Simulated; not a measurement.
Relaxation of C2H9NSi (intended: SMILES CN(C)[SiH3]; bond C1-H6 stretched by 1.4 A). Method: PBE0/def2-TZVP, restricted.

Input:
```yaml
crystal:
  periodic: [false, false, false]
  atoms:
    - { symbol: C, position_ang: [-0.326, 1.4091, 0.1954] }
    - { symbol: N, position_ang: [-0.0833, 0.2312, -0.6464] }
    - { symbol: C, position_ang: [-1.1698, -0.7416, -0.4786] }
    - { symbol: Si, position_ang: [1.4834, -0.5322, -0.1717] }
    - { symbol: H, position_ang: [-1.2773, 1.9, -0.1032] }
    - { symbol: H, position_ang: [-0.4613, 0.7939, 2.6288] }
    - { symbol: H, position_ang: [0.4848, 2.1559, 0.0519] }
    - { symbol: H, position_ang: [-2.1362, -0.2891, -0.7892] }
    - { symbol: H, position_ang: [-0.9982, -1.6239, -1.1326] }
    - { symbol: H, position_ang: [-1.2559, -1.0809, 0.5786] }
    - { symbol: H, position_ang: [1.4267, -0.9515, 1.2372] }
    - { symbol: H, position_ang: [1.7365, -1.7061, -1.0206] }
    - { symbol: H, position_ang: [2.5766, 0.4352, -0.3496] }
basis:
  gaussian: { orbitals: def2-TZVP }
hamiltonian:
  xc: pbe0
magnetization:
  spin_polarized: false
relax:
  f_tol: 0.004
  max_steps: 150
  escape_saddle: false
```

Output:

```
[...]
the calculation of the forces begins
reference -11580.50182054 eV, -425.5755923588 hartree; 21, 21 occupied and 163, 163 virtual orbitals, 1179 factors
relax step   5: F+E_penalty+E_count = -11580.50178713 eV  Δ(F+E_penalty+E_count) = -8.215e-1 eV  max|allowed force component| = 3.960e0 eV/Å  Δτ_max = 0.1952 Å  (30 SCF iters, accepted)
these checks for a lower state are left out or cut short: starts, cluster_reference, orbital_swaps, neighbouring_geometries, increment
integrals: 0.10 GiB planned
1179 factors; their error is unknown
mean field: 0.91 GiB planned
mean field -11581.47043229 eV, -425.6111881841 hartree, gradient 1.7e-5 eV, S^2 0.000000; 0 other end points of the search recorded, 0 dependent functions left out
the calculation of the forces begins
reference -11581.47046646 eV, -425.6111894397 hartree; 21, 21 occupied and 163, 163 virtual orbitals, 1179 factors
relax step   6: F+E_penalty+E_count = -11581.47043229 eV  Δ(F+E_penalty+E_count) = -9.686e-1 eV  max|allowed force component| = 4.374e0 eV/Å  Δτ_max = 0.1954 Å  (30 SCF iters, accepted)
these checks for a lower state are left out or cut short: starts, cluster_reference, orbital_swaps, neighbouring_geometries, increment
integrals: 0.10 GiB planned
1179 factors; their error is unknown
mean field: 0.90 GiB planned
mean field -11582.02852703 eV, -425.6316977874 hartree, gradient 6.8e-6 eV, S^2 0.000000; 0 other end points of the search recorded, 0 dependent functions left out
the calculation of the forces begins
reference -11582.02856133 eV, -425.6316990481 hartree; 21, 21 occupied and 163, 163 virtual orbitals, 1179 factors
relax step   7: F+E_penalty+E_count = -11582.02852703 eV  Δ(F+E_penalty+E_count) = -5.581e-1 eV  max|allowed force component| = 2.926e0 eV/Å  Δτ_max = 0.1931 Å  (37 SCF iters, accepted)
these checks for a lower state are left out or cut short: starts, cluster_reference, orbital_swaps, neighbouring_geometries, increment
integrals: 0.10 GiB planned
1179 factors; their error is unknown
mean field: 0.90 GiB planned
mean field evaluation 64: about -11582.1531 eV, gradient 1.8e-1 eV
mean field -11582.17212944 eV, -425.6369750788 hartree, gradient 1.0e-5 eV, S^2 0.000000; 0 other end points of the search recorded, 0 dependent functions left out
the calculation of the forces begins
reference -11582.17216399 eV, -425.6369763485 hartree; 21, 21 occupied and 163, 163 virtual orbitals, 1179 factors
relax step   8: F+E_penalty+E_count = -11582.17212944 eV  Δ(F+E_penalty+E_count) = -1.436e-1 eV  max|allowed force component| = 1.197e0 eV/Å  Δτ_max = 0.1998 Å  (29 SCF iters, accepted)
these checks for a lower state are left out or cut short: starts, cluster_reference, orbital_swaps, neighbouring_geometries, increment
integrals: 0.10 GiB planned
1179 factors; their error is unknown
mean field: 0.90 GiB planned
mean field -11582.21901579 eV, -425.6386981202 hartree, gradient 1.2e-5 eV, S^2 0.000000; 0 other end points of the search recorded, 0 dependent functions left out
the calculation of the forces begins
reference -11582.21905079 eV, -425.6386994064 hartree; 21, 21 occupied and 163, 163 virtual orbitals, 1179 factors
relax step   9: F+E_penalty+E_count = -11582.21901579 eV  Δ(F+E_penalty+E_count) = -4.689e-2 eV  max|allowed force component| = 3.817e-1 eV/Å  Δτ_max = 0.1932 Å  (29 SCF iters, accepted)
these checks for a lower state are left out or cut short: starts, cluster_reference, orbital_swaps, neighbouring_geometries, increment
integrals: 0.10 GiB planned
1179 factors; their error is unknown
mean field: 0.90 GiB planned
mean field -11582.23080563 eV, -425.6391313887 hartree, gradient 6.0e-6 eV, S^2 0.000000; 0 other end points of the search recorded, 0 dependent functions left out
the calculation of the forces begins
reference -11582.23084056 eV, -425.6391326727 hartree; 21, 21 occupied and 163, 163 virtual orbitals, 1179 factors
relax step  10: F+E_penalty+E_count = -11582.23080563 eV  Δ(F+E_penalty+E_count) = -1.179e-2 eV  max|allowed force component| = 2.526e-1 eV/Å  Δτ_max = 0.0937 Å  (30 SCF iters, accepted)
these checks for a lower state are left out or cut short: starts, cluster_reference, orbital_swaps, neighbouring_geometries, increment
integrals: 0.10 GiB planned
1179 factors; their error is unknown
mean field: 0.90 GiB planned
mean field -11582.24063591 eV, -425.6394926451 hartree, gradient 6.5e-6 eV, S^2 0.000000; 0 other end points of the search recorded, 0 dependent functions left out
the calculation of the forces begins
reference -11582.24067089 eV, -425.6394939306 hartree; 21, 21 occupied and 163, 163 virtual orbitals, 1179 factors
relax step  11: F+E_penalty+E_count = -11582.24063591 eV  Δ(F+E_penalty+E_count) = -9.830e-3 eV  max|allowed force component| = 1.364e-1 eV/Å  Δτ_max = 0.0656 Å  (29 SCF iters, accepted)
these checks for a lower state are left out or cut short: starts, cluster_reference, orbital_swaps, neighbouring_geometries, increment
integrals: 0.10 GiB planned
1179 factors; their error is unknown
mean field: 0.90 GiB planned
mean field evaluation 96: about -11582.2417 eV, gradient 5.6e-6 eV
mean field -11582.24172771 eV, -425.6395327680 hartree, gradient 5.7e-6 eV, S^2 0.000000; 0 other end points of the search recorded, 0 dependent functions left out
the calculation of the forces begins
reference -11582.24176276 eV, -425.6395340560 hartree; 21, 21 occupied and 163, 163 virtual orbitals, 1179 factors
relax step  12: F+E_penalty+E_count = -11582.24172771 eV  Δ(F+E_penalty+E_count) = -1.092e-3 eV  max|allowed force component| = 3.504e-2 eV/Å  Δτ_max = 0.0269 Å  (30 SCF iters, accepted)
these checks for a lower state are left out or cut short: starts, cluster_reference, orbital_swaps, neighbouring_geometries, increment
integrals: 0.10 GiB planned
1179 factors; their error is unknown
mean field: 0.90 GiB planned
mean field -11582.24206927 eV, -425.6395453199 hartree, gradient 5.6e-6 eV, S^2 0.000000; 0 other end points of the search recorded, 0 dependent functions left out
the calculation of the forces begins
reference -11582.24210435 eV, -425.6395466091 hartree; 21, 21 occupied and 163, 163 virtual orbitals, 1179 factors
relax step  13: F+E_penalty+E_count = -11582.24206927 eV  Δ(F+E_penalty+E_count) = -3.416e-4 eV  max|allowed force component| = 1.072e-2 eV/Å  Δτ_max = 0.0191 Å  (31 SCF iters, accepted)
these checks for a lower state are left out or cut short: starts, cluster_reference, orbital_swaps, neighbouring_geometries, increment
integrals: 0.10 GiB planned
1179 factors; their error is unknown
mean field: 0.90 GiB planned
mean field -11582.24209949 eV, -425.6395464307 hartree, gradient 5.5e-6 eV, S^2 0.000000; 0 other end points of the search recorded, 0 dependent functions left out
the calculation of the forces begins
reference -11582.24213457 eV, -425.6395477199 hartree; 21, 21 occupied and 163, 163 virtual orbitals, 1179 factors
relax step  14: F+E_penalty+E_count = -11582.24209949 eV  Δ(F+E_penalty+E_count) = -3.023e-5 eV  max|allowed force component| = 3.727e-3 eV/Å  Δτ_max = 0.0071 Å  (31 SCF iters, accepted)
integrals: 0.10 GiB planned
1179 factors; their error is unknown
mean field: 0.90 GiB planned
mean field evaluation 128: about -11582.2421 eV, gradient 3.9e-2 eV
mean field -11582.24209949 eV, -425.6395464307 hartree, gradient 5.5e-6 eV, S^2 0.000000; 1 other end points of the search recorded, 0 dependent functions left out
the calculation of the forces begins
reference -11582.24213457 eV, -425.6395477199 hartree; 21, 21 occupied and 163, 163 virtual orbitals, 1179 factors
Total energy: -11582.24213457 eV, -425.6395477199 hartree
Atom 0 at    -0.370271     1.345465     0.468598 Å, force    -0.001563     0.002540    -0.001852 eV/Å
Atom 1 at    -0.061562     0.092877    -0.176619 Å, force     0.003727    -0.000792    -0.000738 eV/Å
Atom 2 at    -1.207560    -0.764483    -0.355734 Å, force    -0.003173    -0.000689     0.000480 eV/Å
Atom 3 at     1.531426    -0.550138    -0.146070 Å, force     0.002456     0.002652     0.000710 eV/Å
Atom 4 at    -1.132767     1.891808    -0.100792 Å, force     0.000193     0.000306    -0.000069 eV/Å
Atom 5 at    -0.754024     1.214485     1.491903 Å, force    -0.000422    -0.000931     0.002287 eV/Å
Atom 6 at     0.518832     1.977865     0.522461 Å, force    -0.000030    -0.001516    -0.000455 eV/Å
Atom 7 at    -1.982847    -0.250747    -0.938086 Å, force     0.000397    -0.000592    -0.000295 eV/Å
Atom 8 at    -0.927955    -1.668414    -0.901647 Å, force     0.000808     0.001035     0.000331 eV/Å
Atom 9 at    -1.662192    -1.073046     0.598145 Å, force     0.000814     0.000153    -0.000020 eV/Å
Atom 10 at     1.935179    -1.206265     1.137939 Å, force    -0.001468    -0.002401    -0.000945 eV/Å
Atom 11 at     1.631735    -1.577744    -1.216164 Å, force    -0.000544     0.000856     0.001996 eV/Å
Atom 12 at     2.482006     0.568338    -0.383934 Å, force    -0.001194    -0.000620    -0.001429 eV/Å
Dipole moment:    -0.199876     0.062055     0.042947 e Å
```

Vibrations at the relaxed geometry, end of the output:

```
Atom 5 at    -0.754024     1.214485     1.491903 Å, force    -0.000517    -0.000969     0.002219 eV/Å
Atom 6 at     0.518832     1.977865     0.522461 Å, force    -0.000018    -0.001523    -0.000453 eV/Å
Atom 7 at    -1.982848    -0.250747    -0.938086 Å, force     0.000432    -0.000591    -0.000311 eV/Å
Atom 8 at    -0.927955    -1.668414    -0.901647 Å, force     0.000774     0.001016     0.000356 eV/Å
Atom 9 at    -1.662192    -1.073046     0.598145 Å, force     0.000820     0.000184     0.000011 eV/Å
Atom 10 at     1.935179    -1.206265     1.137939 Å, force    -0.001478    -0.002393    -0.000936 eV/Å
Atom 11 at     1.631735    -1.577744    -1.216164 Å, force    -0.000548     0.000856     0.001990 eV/Å
Atom 12 at     2.482006     0.568338    -0.383934 Å, force    -0.001196    -0.000613    -0.001424 eV/Å
Dipole moment:    -0.199874     0.062055     0.042947 e Å
Vibrations: 123.15 137.04 220.48 244.21 266.39 358.43 678.51 690.89 715.09 914.45 970.71 972.40 1034.41 1092.64 1120.21 1168.71 1241.05 1325.34 1440.78 1468.17 1471.09 1479.82 1499.99 1520.91 2158.36 2218.92 2225.57 2976.31 2980.98 3032.15 3039.34 3111.01 3112.66 cm⁻¹, zero-point energy 2.914260 eV
```

Outcome: the intended bonds are there; minimum. Bonds are judged by distance (1.2 times the sum of covalent radii, 1.32 for bridging hydrogen, 1.5 where pieces are held stiffly; atoms across a flat four-ring of two O, N, S or halogen bridges, and doubly bridged s-block atoms, are not joined).
